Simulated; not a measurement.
Program: an electronic-structure code.

Input file:

```yaml
crystal:
  lattice:
    - [7.398, 0.0, 0.0]
    - [-3.699, 6.406856, 0.0]
    - [0.0, 0.0, 13.0]
  atoms:
    - { symbol: C, position: [0.010997, 0.01160054, 0.07590134] }
    - { symbol: C, position: [0.23408483, 0.12266885, 0.07140049] }
    - { symbol: C, position: [0.0113595, 0.34321173, 0.06995979] }
    - { symbol: C, position: [0.23217501, 0.45384298, 0.07014229] }
    - { symbol: C, position: [0.01018373, 0.67517132, 0.07119478] }
    - { symbol: C, position: [0.23304785, 0.78599443, 0.07585497] }
    - { symbol: C, position: [0.34585118, 0.01167537, 0.07594524] }
    - { symbol: C, position: [0.56459556, 0.12502696, 0.07881577] }
    - { symbol: C, position: [0.3438648, 0.34265192, 0.07106757] }
    - { symbol: C, position: [0.56718539, 0.45489164, 0.07032389] }
    - { symbol: C, position: [0.33829133, 0.67286559, 0.07932376] }
    - { symbol: C, position: [0.56002489, 0.77609479, 0.10678184] }
    - { symbol: C, position: [0.68337339, 0.02241548, 0.10583307] }
    - { symbol: C, position: [0.90572351, 0.12425977, 0.07915384] }
    - { symbol: C, position: [0.67718732, 0.3442354, 0.06974991] }
    - { symbol: C, position: [0.90019968, 0.4552823, 0.07058114] }
    - { symbol: C, position: [0.68031664, 0.67377822, 0.07984972] }
    - { symbol: C, position: [0.89831643, 0.78622919, 0.07595397] }
    - { symbol: C, position: [0.61826509, -0.09925291, 0.20185773], spin: -0.16 }
    - { symbol: H, position: [0.51614748, -0.09816848, 0.2618477] }
magnetization:
  spin_polarized: true
basis:
  ecutwfc: 420.0
kpoints:
  mp_grid: { grid: [2, 2, 1] }
hamiltonian:
  xc: pbe
scf:
  occupations: { method: fermi_dirac, width: 0.02 }
  lower_state_search: "off"
  max_iter: 5
neb:
  images: 5
  f_tol: 0.05
  initial_path: idpp
  max_iterations: 8
  spring: { min: 2.0, max: 10.0 }
  final_atoms:
    - { symbol: C, position: [-0.00684949, -0.01304269, 0.08859246] }
    - { symbol: C, position: [0.21576153, 0.09818973, 0.0861681] }
    - { symbol: C, position: [-0.00597303, 0.32217391, 0.08675159] }
    - { symbol: C, position: [0.21425784, 0.43112029, 0.07774294] }
    - { symbol: C, position: [-0.00667245, 0.65332177, 0.087078] }
    - { symbol: C, position: [0.21667925, 0.76364848, 0.08423251] }
    - { symbol: C, position: [0.32714014, -0.01304269, 0.08859246] }
    - { symbol: C, position: [0.54921539, 0.10123737, 0.092772] }
    - { symbol: C, position: [0.3259677, 0.31860208, 0.07873712] }
    - { symbol: C, position: [0.55019579, 0.43112029, 0.07774294] }
    - { symbol: C, position: [0.32095009, 0.65007863, 0.07112506] }
    - { symbol: C, position: [0.54788842, 0.76244351, 0.04296333] }
    - { symbol: C, position: [0.65379618, -0.02574098, 0.0916884] }
    - { symbol: C, position: [0.88535531, 0.10123737, 0.092772] }
    - { symbol: C, position: [0.66148027, 0.32217391, 0.08675159] }
    - { symbol: C, position: [0.88385532, 0.4343773, 0.08648771] }
    - { symbol: C, position: [0.66246187, 0.65007863, 0.07112506] }
    - { symbol: C, position: [0.88030256, 0.76364848, 0.08423251] }
    - { symbol: C, position: [0.67700871, 0.0206841, 0.20034907] }
    - { symbol: H, position: [0.55828967, -0.216754, -0.04205866] }
  order_check: true
```

Run as:

```bash
$ dft run input.yaml --threads 2 --pin off --max-ram 5120MiB --backend cpu --events-out ev --progress --plain --runs-dir out
```

What happens when this is run?

No converged result was reached.

```
[...]
Error: did not converge after 5 iterations: dr2 = 1.74e-1 (threshold 1.00e-7), under the density mixer `msr1`, which `scf.mixing.algorithm: auto` chose by the deck's other keys (type `scf.mixing.algorithm: msr1` to keep it); raise `scf.max_iter`, which need not help a stalled SCF, or adjust the mixing (`scf.mixing`) or, under a smearing, its width (`scf.occupations.width`, in either direction: another width is another result); this run sums exchange and correlation on more points than the dense …
```

Cost: the PBE path search behind this (20 atoms in its input) lasted 5.7 s of wall time on 2 threads of Intel Xeon at 2.8 GHz (Skylake/Cascade Lake), with a peak memory of 0.97 GiB. The host was shared, and the program was a development build.
